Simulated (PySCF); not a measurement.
# Telling isomers of C$_{4}$H$_{10}$FNSi apart by NMR

PySCF calculation with coordinates at the GFN2-xTB level and shieldings: GIAO PBE0/pcSseg-1; fast rotation and ring inversion assumed for equivalent nuclei, single conformer, isolated molecule, relativity neglected.

Referencing at the same level of theory: TMS for $^{1}$H (31.72 ppm) and $^{13}$C (186.93 ppm). Splittings of carbon signals by F and P are missing where no couplings were computed. Where no couplings were computed, multiplicities follow the n + 1 count of equivalent neighbours, and m marks all less simple cases (inequivalent or close neighbours, rings, F or P nearby). Shifts are as computed. Against solution values, carbons near 30 ppm lie about +3 ppm off and those near 130 ppm about +5 ppm. Of 1211 compounds with measured shifts, 218 miss one by over three times the rms of a fit or turn the order of signals round; such compounds aren't used in these exercises. OH and NH positions are gas-phase values without hydrogen bonding to other molecules.

(1) Tabulate the signals of `N[Si@@H](F)C1CCC1`, `F[C@H]1C[C@@H](N[SiH3])C1` and their relative energies.

(2) What is the quickest way to tell N[Si@@H](F)C1CCC1 from F[C@H]1C[C@@H](N[SiH3])C1?

## Answers

(1) 
```tsv
SMILES	carbon types	δC	δH	E rel. (kcal/mol)
N[Si@@H](F)C1CCC1	1×CH 3×CH2	22.8, 22.4, 22.3, 21.0	5.31 (m, 1H), 2.57 (m, 1H), 2.36 (m, 1H), 2.35 (m, 1H), 2.05 (m, 1H), 2.05 (m, 1H), 2.04 (m, 1H), 1.81 (m, 1H), 0.51 (br s, 2H)	0.0
F[C@H]1C[C@@H](N[SiH3])C1	2×CH 2×CH2	83.0, 41.6, 40.9	4.84 (m, 1H), 4.74 (s, 3H), 3.24 (m, 1H), 2.72 (m, 2H), 2.45 (m, 2H), 0.47 (br s, 1H)	56.6
```

Energies are electronic energies at PBE0/pcSseg-1 on these geometries, without zero-point or thermal terms, each for the one conformer computed, which needn't be the lowest.

(2) Count the carbon signals: 4 against 3. The first has an sp3 CH2 in a ring at 21.0 ppm, the second an sp3 CH bonded to F at 83.0 ppm. Their most deshielded carbons lie at 22.8 and 83.0 ppm. In the proton spectra the most deshielded non-exchanging signals are 5.31 (m, 1H) and 4.84 (m, 1H).

Time and hardware: of two timed runs behind this (PBE0/pcSseg-1 NMR shielding; inputs of 17 atoms), the shorter took 22 s of wall time and the longer 28 s, on one thread of Arm Neoverse V2 or Intel Xeon 6975P-C. The hosts were shared with other jobs, which can slow a run.
